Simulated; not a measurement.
All values below come from PBE0-D3(BJ)/def2-TZVP. In this run the bonds changed from the drawn structure [SiH2]=[Si]1[SiH2][SiH2]1. No frequencies were computed at this level; a stability line speaks of the orbitals, not of the geometry.

Input:
```yaml
crystal:
  periodic: [false, false, false]
  atoms:
    - { symbol: Si, position_ang: [2.265689, -0.042104, 0.224256] }
    - { symbol: Si, position_ang: [0.355808, -0.639368, 1.211928] }
    - { symbol: Si, position_ang: [-1.152538, -1.161033, -0.54853] }
    - { symbol: Si, position_ang: [-1.287144, 0.966651, 0.305979] }
    - { symbol: H, position_ang: [3.139623, -0.154319, -0.967459] }
    - { symbol: H, position_ang: [3.239723, 0.634324, 1.103635] }
    - { symbol: H, position_ang: [-1.099813, -1.252523, -2.017552] }
    - { symbol: H, position_ang: [-2.321312, -1.97901, -0.187495] }
    - { symbol: H, position_ang: [-0.874812, 2.179928, -0.4129] }
    - { symbol: H, position_ang: [-2.265225, 1.447454, 1.288138] }
basis:
  gaussian: { orbitals: def2-tzvp }
hamiltonian:
  xc: pbe0
  dispersion: d3bj
relax:
  max_steps: 150
```

Output:

```
[...]
mean field evaluation 4: about -31592.8949 eV, gradient 2.7e0 eV
mean field evaluation 8: about -31592.9238 eV, gradient 5.7e-2 eV
mean field evaluation 16: about -31593.0551 eV, gradient 8.4e-5 eV
mean field -31593.05512088 eV, -1161.0233611503 hartree, gradient 1.3e-5 eV, S^2 0.000000; 0 other end points of the search recorded, 0 dependent functions left out
reference -31593.05516001 eV, -1161.0233625884 hartree; 31, 31 occupied and 153, 153 virtual orbitals, 1336 factors
relax step   1: F+E_penalty+E_count = -31593.36565293 eV  Δ(F+E_penalty+E_count) = +0.000e0 eV  max|allowed force component| = 5.715e-1 eV/Å  Δτ_max = 0.0000 Å  (30 SCF iters, accepted)
these checks for a lower state are left out or cut short: starts, cluster_reference, orbital_swaps, neighbouring_geometries, increment
1336 factors; their error is unknown
mean field -31593.32472066 eV, -1161.0332687598 hartree, gradient 2.5e-5 eV, S^2 0.000000; 0 other end points of the search recorded, 0 dependent functions left out
reference -31593.32476008 eV, -1161.0332702082 hartree; 31, 31 occupied and 153, 153 virtual orbitals, 1336 factors
relax step   2: F+E_penalty+E_count = -31593.64007737 eV  Δ(F+E_penalty+E_count) = -2.744e-1 eV  max|allowed force component| = 3.919e-1 eV/Å  Δτ_max = 0.1948 Å  (33 SCF iters, accepted)
these checks for a lower state are left out or cut short: starts, cluster_reference, orbital_swaps, neighbouring_geometries, increment
1336 factors; their error is unknown
mean field evaluation 32: about -31593.4417 eV, gradient 2.5e-5 eV
mean field -31593.44165478 eV, -1161.0375660092 hartree, gradient 2.5e-5 eV, S^2 0.000000; 0 other end points of the search recorded, 0 dependent functions left out
reference -31593.44169368 eV, -1161.0375674387 hartree; 31, 31 occupied and 153, 153 virtual orbitals, 1336 factors
relax step   3: F+E_penalty+E_count = -31593.76256756 eV  Δ(F+E_penalty+E_count) = -1.225e-1 eV  max|allowed force component| = 2.971e-1 eV/Å  Δτ_max = 0.1946 Å  (32 SCF iters, accepted)
these checks for a lower state are left out or cut short: starts, cluster_reference, orbital_swaps, neighbouring_geometries, increment
1336 factors; their error is unknown
mean field -31593.50914637 eV, -1161.0400462794 hartree, gradient 1.4e-5 eV, S^2 0.000000; 0 other end points of the search recorded, 0 dependent functions left out
reference -31593.50918464 eV, -1161.0400476857 hartree; 31, 31 occupied and 153, 153 virtual orbitals, 1336 factors
relax step   4: F+E_penalty+E_count = -31593.83287995 eV  Δ(F+E_penalty+E_count) = -7.031e-2 eV  max|allowed force component| = 2.865e-1 eV/Å  Δτ_max = 0.1950 Å  (33 SCF iters, accepted)
these checks for a lower state are left out or cut short: starts, cluster_reference, orbital_swaps, neighbouring_geometries, increment
1336 factors; their error is unknown
mean field -31593.55419712 eV, -1161.0417018638 hartree, gradient 1.4e-5 eV, S^2 0.000000; 0 other end points of the search recorded, 0 dependent functions left out
reference -31593.55423506 eV, -1161.0417032582 hartree; 31, 31 occupied and 153, 153 virtual orbitals, 1336 factors
relax step   5: F+E_penalty+E_count = -31593.88118361 eV  Δ(F+E_penalty+E_count) = -4.830e-2 eV  max|allowed force component| = 3.162e-1 eV/Å  Δτ_max = 0.1951 Å  (33 SCF iters, accepted)
these checks for a lower state are left out or cut short: starts, cluster_reference, orbital_swaps, neighbouring_geometries, increment
1336 factors; their error is unknown
mean field -31593.59923628 eV, -1161.0433570227 hartree, gradient 1.4e-5 eV, S^2 0.000000; 0 other end points of the search recorded, 0 dependent functions left out
reference -31593.59927408 eV, -1161.0433584117 hartree; 31, 31 occupied and 153, 153 virtual orbitals, 1336 factors
relax step   6: F+E_penalty+E_count = -31593.92781568 eV  Δ(F+E_penalty+E_count) = -4.663e-2 eV  max|allowed force component| = 3.800e-1 eV/Å  Δτ_max = 0.1992 Å  (32 SCF iters, accepted)
these checks for a lower state are left out or cut short: starts, cluster_reference, orbital_swaps, neighbouring_geometries, increment
1336 factors; their error is unknown
mean field -31593.67374508 eV, -1161.0460951706 hartree, gradient 1.7e-5 eV, S^2 0.000000; 0 other end points of the search recorded, 0 dependent functions left out
reference -31593.67378215 eV, -1161.0460965329 hartree; 31, 31 occupied and 153, 153 virtual orbitals, 1336 factors
relax step   7: F+E_penalty+E_count = -31593.99879480 eV  Δ(F+E_penalty+E_count) = -7.098e-2 eV  max|allowed force component| = 4.834e-1 eV/Å  Δτ_max = 0.1957 Å  (33 SCF iters, accepted)
these checks for a lower state are left out or cut short: starts, cluster_reference, orbital_swaps, neighbouring_geometries, increment
1336 factors; their error is unknown
mean field evaluation 64: about -31593.7770 eV, gradient 8.0e-4 eV
mean field -31593.77696220 eV, -1161.0498883298 hartree, gradient 2.2e-5 eV, S^2 0.000000; 0 other end points of the search recorded, 0 dependent functions left out
reference -31593.77699888 eV, -1161.0498896775 hartree; 31, 31 occupied and 153, 153 virtual orbitals, 1336 factors
relax step   8: F+E_penalty+E_count = -31594.10004416 eV  Δ(F+E_penalty+E_count) = -1.012e-1 eV  max|allowed force component| = 2.851e-1 eV/Å  Δτ_max = 0.1950 Å  (32 SCF iters, accepted)
these checks for a lower state are left out or cut short: starts, cluster_reference, orbital_swaps, neighbouring_geometries, increment
1336 factors; their error is unknown
mean field -31593.89015839 eV, -1161.0540482129 hartree, gradient 1.6e-5 eV, S^2 0.000000; 0 other end points of the search recorded, 0 dependent functions left out
reference -31593.89019491 eV, -1161.0540495548 hartree; 31, 31 occupied and 153, 153 virtual orbitals, 1336 factors
relax step   9: F+E_penalty+E_count = -31594.21211961 eV  Δ(F+E_penalty+E_count) = -1.121e-1 eV  max|allowed force component| = 4.696e-1 eV/Å  Δτ_max = 0.1960 Å  (31 SCF iters, accepted)
these checks for a lower state are left out or cut short: starts, cluster_reference, orbital_swaps, neighbouring_geometries, increment
1336 factors; their error is unknown
mean field -31593.97533336 eV, -1161.0571783352 hartree, gradient 2.4e-5 eV, S^2 0.000000; 0 other end points of the search recorded, 0 dependent functions left out
reference -31593.97536982 eV, -1161.0571796752 hartree; 31, 31 occupied and 153, 153 virtual orbitals, 1336 factors
relax step  10: F+E_penalty+E_count = -31594.29823248 eV  Δ(F+E_penalty+E_count) = -8.611e-2 eV  max|allowed force component| = 5.736e-1 eV/Å  Δτ_max = 0.1903 Å  (32 SCF iters, accepted)
these checks for a lower state are left out or cut short: starts, cluster_reference, orbital_swaps, neighbouring_geometries, increment
1336 factors; their error is unknown
mean field -31594.01657659 eV, -1161.0586939962 hartree, gradient 2.2e-5 eV, S^2 0.000000; 0 other end points of the search recorded, 0 dependent functions left out
reference -31594.01661333 eV, -1161.0586953461 hartree; 31, 31 occupied and 153, 153 virtual orbitals, 1336 factors
relax step  11: F+E_penalty+E_count = -31594.33875096 eV  Δ(F+E_penalty+E_count) = -4.052e-2 eV  max|allowed force component| = 5.745e-1 eV/Å  Δτ_max = 0.1922 Å  (31 SCF iters, accepted)
these checks for a lower state are left out or cut short: starts, cluster_reference, orbital_swaps, neighbouring_geometries, increment
1336 factors; their error is unknown
mean field -31594.06696487 eV, -1161.0605457311 hartree, gradient 2.0e-5 eV, S^2 0.000000; 0 other end points of the search recorded, 0 dependent functions left out
reference -31594.06700177 eV, -1161.0605470871 hartree; 31, 31 occupied and 153, 153 virtual orbitals, 1336 factors
relax step  12: F+E_penalty+E_count = -31594.38776162 eV  Δ(F+E_penalty+E_count) = -4.901e-2 eV  max|allowed force component| = 4.725e-1 eV/Å  Δτ_max = 0.1806 Å  (31 SCF iters, accepted)
these checks for a lower state are left out or cut short: starts, cluster_reference, orbital_swaps, neighbouring_geometries, increment
1336 factors; their error is unknown
mean field evaluation 96: about -31593.8977 eV, gradient 4.3e0 eV
mean field -31594.09231280 eV, -1161.0614772506 hartree, gradient 1.4e-5 eV, S^2 0.000000; 0 other end points of the search recorded, 0 dependent functions left out
reference -31594.09234988 eV, -1161.0614786131 hartree; 31, 31 occupied and 153, 153 virtual orbitals, 1336 factors
relax step  13: F+E_penalty+E_count = -31594.41148167 eV  Δ(F+E_penalty+E_count) = -2.372e-2 eV  max|allowed force component| = 3.330e-1 eV/Å  Δτ_max = 0.1257 Å  (31 SCF iters, accepted)
these checks for a lower state are left out or cut short: starts, cluster_reference, orbital_swaps, neighbouring_geometries, increment
1336 factors; their error is unknown
mean field -31594.09741866 eV, -1161.0616648875 hartree, gradient 1.8e-5 eV, S^2 0.000000; 0 other end points of the search recorded, 0 dependent functions left out
reference -31594.09745562 eV, -1161.0616662457 hartree; 31, 31 occupied and 153, 153 virtual orbitals, 1336 factors
relax step  14: F+E_penalty+E_count = -31594.41487593 eV  Δ(F+E_penalty+E_count) = -3.394e-3 eV  max|allowed force component| = 4.296e-1 eV/Å  Δτ_max = 0.1997 Å  (32 SCF iters, accepted)
these checks for a lower state are left out or cut short: starts, cluster_reference, orbital_swaps, neighbouring_geometries, increment
1336 factors; their error is unknown
mean field -31594.11751601 eV, -1161.0624034514 hartree, gradient 2.2e-5 eV, S^2 0.000000; 0 other end points of the search recorded, 0 dependent functions left out
reference -31594.11755291 eV, -1161.0624048076 hartree; 31, 31 occupied and 153, 153 virtual orbitals, 1336 factors
relax step  15: F+E_penalty+E_count = -31594.43593055 eV  Δ(F+E_penalty+E_count) = -2.105e-2 eV  max|allowed force component| = 1.297e-1 eV/Å  Δτ_max = 0.0816 Å  (30 SCF iters, accepted)
these checks for a lower state are left out or cut short: starts, cluster_reference, orbital_swaps, neighbouring_geometries, increment
1336 factors; their error is unknown
mean field -31594.11939066 eV, -1161.0624723434 hartree, gradient 2.4e-5 eV, S^2 0.000000; 0 other end points of the search recorded, 0 dependent functions left out
reference -31594.11942755 eV, -1161.0624736992 hartree; 31, 31 occupied and 153, 153 virtual orbitals, 1336 factors
relax step  16: F+E_penalty+E_count = -31594.43772962 eV  Δ(F+E_penalty+E_count) = -1.799e-3 eV  max|allowed force component| = 3.999e-2 eV/Å  Δτ_max = 0.0156 Å  (30 SCF iters, accepted)
these checks for a lower state are left out or cut short: starts, cluster_reference, orbital_swaps, neighbouring_geometries, increment
1336 factors; their error is unknown
mean field evaluation 128: about -31594.1199 eV, gradient 1.1e-4 eV
mean field -31594.11989738 eV, -1161.0624909649 hartree, gradient 1.6e-5 eV, S^2 0.000000; 0 other end points of the search recorded, 0 dependent functions left out
reference -31594.11993423 eV, -1161.0624923193 hartree; 31, 31 occupied and 153, 153 virtual orbitals, 1336 factors
relax step  17: F+E_penalty+E_count = -31594.43841309 eV  Δ(F+E_penalty+E_count) = -6.835e-4 eV  max|allowed force component| = 2.594e-2 eV/Å  Δτ_max = 0.0276 Å  (31 SCF iters, accepted)
these checks for a lower state are left out or cut short: starts, cluster_reference, orbital_swaps, neighbouring_geometries, increment
1336 factors; their error is unknown
mean field -31594.11982997 eV, -1161.0624884877 hartree, gradient 1.2e-5 eV, S^2 0.000000; 0 other end points of the search recorded, 0 dependent functions left out
reference -31594.11986682 eV, -1161.0624898422 hartree; 31, 31 occupied and 153, 153 virtual orbitals, 1336 factors
relax step  18: F+E_penalty+E_count = -31594.43831606 eV  Δ(F+E_penalty+E_count) = +9.703e-5 eV  max|allowed force component| = 1.985e-2 eV/Å  Δτ_max = 0.0160 Å  (31 SCF iters, rejected (line search))
these checks for a lower state are left out or cut short: starts, cluster_reference, orbital_swaps, neighbouring_geometries, increment
1336 factors; their error is unknown
mean field -31594.12008662 eV, -1161.0624979197 hartree, gradient 2.3e-5 eV, S^2 0.000000; 0 other end points of the search recorded, 0 dependent functions left out
reference -31594.12012348 eV, -1161.0624992741 hartree; 31, 31 occupied and 153, 153 virtual orbitals, 1336 factors
relax step  19: F+E_penalty+E_count = -31594.43861609 eV  Δ(F+E_penalty+E_count) = -2.030e-4 eV  max|allowed force component| = 6.264e-3 eV/Å  Δτ_max = 0.0080 Å  (25 SCF iters, accepted)
1336 factors; their error is unknown
mean field evaluation 160: about -31594.1201 eV, gradient 3.7e-4 eV
mean field -31594.12008662 eV, -1161.0624979197 hartree, gradient 2.4e-5 eV, S^2 0.000000; 1 other end points of the search recorded, 0 dependent functions left out
reference -31594.12012348 eV, -1161.0624992741 hartree; 31, 31 occupied and 153, 153 virtual orbitals, 1336 factors
Total energy: -31594.43865294 eV, -1161.0742050160 hartree
Atom 0 at     1.746480     0.268525     0.421617 Å, force    -0.003090    -0.000906     0.003490 eV/Å
Atom 1 at     0.351168    -1.345238     1.188076 Å, force    -0.000062     0.002095    -0.006264 eV/Å
Atom 2 at    -1.127350    -1.322070    -0.530801 Å, force     0.000754     0.001658     0.005234 eV/Å
Atom 3 at    -0.580737     0.851281     0.328048 Å, force     0.001881    -0.004777     0.000222 eV/Å
Atom 4 at     2.316407     0.559662    -0.922811 Å, force     0.000869    -0.000522    -0.000124 eV/Å
Atom 5 at     2.563795     0.915610     1.478109 Å, force    -0.000847     0.000859    -0.001091 eV/Å
Atom 6 at    -0.961236    -1.255931    -2.008984 Å, force     0.001362    -0.000570    -0.000497 eV/Å
Atom 7 at    -2.463904    -1.868290    -0.187155 Å, force    -0.000096     0.001475    -0.000664 eV/Å
Atom 8 at    -0.483535     1.489964    -1.018365 Å, force    -0.001317    -0.000029    -0.001388 eV/Å
Atom 9 at    -1.361089     1.706486     1.252266 Å, force     0.000545     0.000717     0.001082 eV/Å
Dipole moment:     0.039161     0.001317    -0.118278 e Å
```

Cost: very roughly 2.1 core-minutes.
